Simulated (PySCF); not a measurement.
# SiGeH3OF3

SiGeH3OF3 is a small molecule, neutral, singlet. The structure, one conformer, was relaxed in the gas phase by PBE0-D3(BJ)/def2-SVP. No frequency run checks that it is a minimum.

SMILES: [F][Ge]([F])([F])[O][SiH3]

Coordinates in Å:
```
Ge1    -0.361    0.941   -1.253
O2      0.591    0.008   -0.174
Si3     0.340   -0.933    1.200
F4     -0.330    2.595   -0.842
F5     -1.994    0.439   -1.223
F6      0.217    0.789   -2.848
H7      1.683   -1.205    1.773
H8     -0.505   -0.182    2.172
H9     -0.338   -2.203    0.817
```

Shieldings: GIAO PBE0/pcSseg-2. Shifts are against computed references at the same level: H TMS (σ 31.24 ppm), Si TMS (σ 341.3 ppm). Core levels by delta-SCF with SCAN, pcX-2 on the ionised atom and pcseg-1 elsewhere, spin-free X2C (2p3/2 is the spin-free 2p value less a third of a first-order spin-orbit splitting); from the vacuum level, for chosen atoms.

(1) Give the NMR and core-level values of the distinct atoms.

(2) By CAM-B3LYP/def2-SVPD (TDDFT singlets, Tamm-Dancoff triplets, ionisation by delta-SCF), where does absorption start, and what does vertical ionisation take?

Results:

(1) 
```tsv
atoms	bonded to	σ (ppm)	δ (ppm)	core level (eV)
Ge1	3 F + 1 O	1467.4	-	-
O2	1 Ge + 1 Si	294.1	-	1s 539.15
Si3	1 O + 3 H	367.1	-25.8	2p3/2 108.40
F4	1 Ge	346.8	-	1s 692.94
F5	1 Ge	345.5	-	1s 692.92
F6	1 Ge	349.4	-	1s 693.00
H7 H8 H9	1 Si	26.01	5.23	-
```

Values are those of this one static structure, with the three H of a rotating XH3 group averaged; atoms that internal rotation interchanges would show their mean in an NMR spectrum.

(2) The lowest singlet lies at 7.10 eV (f 0.003), the strongest of the first 6 at 9.09 eV (f 0.084), the lowest triplet at 6.70 eV; vertical ionisation takes 12.22 eV.

Shieldings and excitations lack spin-orbit coupling, which matters at and next to atoms heavier than Zn.

Timing: 3 timed runs behind this (inputs of 9 atoms) took 30 s to 1.9 min of wall time each, on one thread of Arm Neoverse V2. Of these: PBE0/pcSseg-2 NMR shielding, 54 s; TDDFT CAM-B3LYP/def2-SVPD, 1.9 min. Each time covers all that its run computed. The hosts were shared with other jobs.
